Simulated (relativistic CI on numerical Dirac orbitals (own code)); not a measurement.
Computed by Dirac-Coulomb-Breit CI, separate exchange-only KLI orbitals for each configuration, model QED, unscaled Slater integrals (own radial code, finite nucleus).

The strongest absorption lines from the ground level of an ion, among the configurations computed and to levels below about 7310 eV (vacuum wavelength in nm, gf): 0.18069 (5.9), 0.18115 (5.6), 0.18115 (7.4), 0.18177 (1.5), 0.18186 (1.6), 0.21917 (1.2), 0.22090 (1.6), 0.24083 (0.79).

**Question.** Which ion is it?
A. Og XCIV
B. Og XC
C. Ds LXXXIV
D. Og XCII

**Answer.** D. Og XCII has 27 electrons and the ground level 3s2.3p6.3d9 2D_5/2; the strongest line goes to 3s2.3p6.3d8.4f 2D°_5/2. The pattern of lines fixes the number of electrons, and along that sequence the line energies rise steadily with the charge (about as its square where n changes within one kind of shell, about linearly where n is kept but much faster in heavy ions where fine structure, which grows about as Z⁴, sets the gap, and irregularly where shells cross), which fixes Z. Configurations outside the model, such as inner-shell arrays, can give stronger lines. At this charge energies of transitions that change n are usually good to better than 1 %, and those within a shell (Δn = 0) to a few per cent.

LS names give the leading component of a level, which can be under half, so a name can repeat, a term be missing and a line seem to break the LS rules.

Run time: the run behind this took 0.89 s on one thread (processor not recorded).
